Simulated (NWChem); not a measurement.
|  | SMILES | formula | geometry optimised at |
|---|---|---|---|
| A | [SiH]Br | SiHBr, singlet | PBE0/def2-SVP |
| B | Br[Si]Br | SiBr2, singlet | PBE0/def2-SVP |
| C | [Si](I)Br | SiIBr, singlet | PBE0/def2-SVP |
| D | F[Si]Br | SiBrF, singlet | PBE0/def2-SVP |

Rank by lowest singlet excitation energy, lowest first, as NWChem gives it at CAM-B3LYP/def2-SVPD, TDA; def2 core potentials past Kr.

A (2.70 eV), C (3.14 eV), B (3.53 eV), D (4.34 eV)
